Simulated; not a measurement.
A series of barriers

Hydrogen abstraction: in every member these bonds form or tighten: C–H; these break or loosen: C–H. Only the spectator groups change.

Gas-phase electronic energies, without zero-point energy, by CCSD(T) at an estimated basis limit (MP2 extrapolated from triple and quadruple zeta, plus CCSD(T) − MP2 in triple zeta); the program, def2-TZVPP and QZVPP, frozen cores, open shells unrestricted and without spin–orbit coupling, on PBE0-D4/def2-TZVP structures. Extrapolation: Hartree–Fock as exp(−7.88 √X), correlation as X^−2.97. All energies, in kcal/mol, count from the separated reactants, without counterpoise correction; the start and end structures are the complexes reached by relaxing down from the saddle, and deeper ones may exist. Brackets give SMILES, or, where every atom is bracketed, only which atoms are joined. Steps whose reference was doubtful or whose search ended elsewhere are left out.

| reactants | products | start structure | saddle | end structure | saddle by PBE-D4/TZ |
| --- | --- | --- | --- | --- | --- |
| CH₂F ([CH2][F]) + CH₃F ([CH3][F]) | CH₂F ([CH2][F]) + CH₃F ([CH3][F]) | -2.18 | 18.14 | -2.18 | 8.77 |
| CH₅N ([CH3][NH2]) + CH₃ | CH₄N ([CH2][NH2]) + CH₄ | -1.06 | 11.90 | -12.99 | 1.35 |
| C₂H₉NSi (CN(C)[SiH3]) + CF₃ ([F][C]([F])[F]) | C₂H₈NSi ([CH2][N]([CH3])[SiH3]) + CHF₃ ([F][CH]([F])[F]) | -1.73 | 7.43 | -18.56 | -1.76 |
| C₄H₁₂Si (C[Si](C)(C)C) + CH₂F ([CH2][F]) | C₄H₁₁Si ([CH2][Si]([CH3])([CH3])[CH3]) + CH₃F ([CH3][F]) | -1.43 | ? | -2.63 | 7.68 |

(1) What is the height of the saddle for C₄H₁₂Si (C[Si](C)(C)C) + CH₂F ([CH2][F])? (Judge from chemistry; the value comes from the calculation.)

(2) How do the PBE-D4 saddles lie against the coupled-cluster estimate?

No T1 diagnostic of these runs exceeds 0.016. ⟨S²⟩ of the unrestricted Hartree–Fock references: 0.75 to 0.79 (a pure state has 0.75).

For scale, one of the runs: CCSD(T)/def2-TZVPP, 424 basis functions (an equivalent command: `dft run in.yaml --threads 4 --backend cuda`). Time: 3.7 min of wall clock on 4 CPU threads and a share of one NVIDIA H100; the host was shared. Peak host memory: 2 GiB.

Results:

(1) By the calculation: 15.28 kcal/mol relative to the separated reactants, between the members at 11.90 and 18.14; above its start structure the barrier is 15.28 − (-1.43) ≈ 16.71 kcal/mol.

(2) All lower, by 7.60 to 10.55 kcal/mol.
